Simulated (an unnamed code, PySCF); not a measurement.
System: PNH, net charge 1, singlet state. SMILES: [NH+]#P
Structure (B3LYP-D3(BJ)/def2-TZVP (unnamed code) minimum search):
```
N
H 1 1.0147
P 1 1.4549 2 180.00
```
Charge +1, spin multiplicity 1.

Quantity: vertical triplet-singlet gap (E(triplet) - E(singlet); each state is the SCF solution reached for its spin; for the singlet the Hartree-Fock reference is unstable and T1 is 0.019), in kJ/mol. Conventions: valence correlation only, UHF/UKS for unpaired electrons, spin-orbit terms neglected. No relativistic terms. Basis-set limits of correlation are two-point, X^-3; Hartree-Fock from the larger set.

```tsv
level	program	vertical triplet-singlet gap (kJ/mol)
M06-2X/def2-TZVPD	PySCF	507.8
MP2/def2-TZVPPD	unnamed code	508.4
```

**Question.** What does CCSD(T)/CBS(aug-cc-pV(T+d)Z,aug-cc-pV(Q+d)Z) (unnamed code) give?

**Answer.** 471.4 kJ/mol
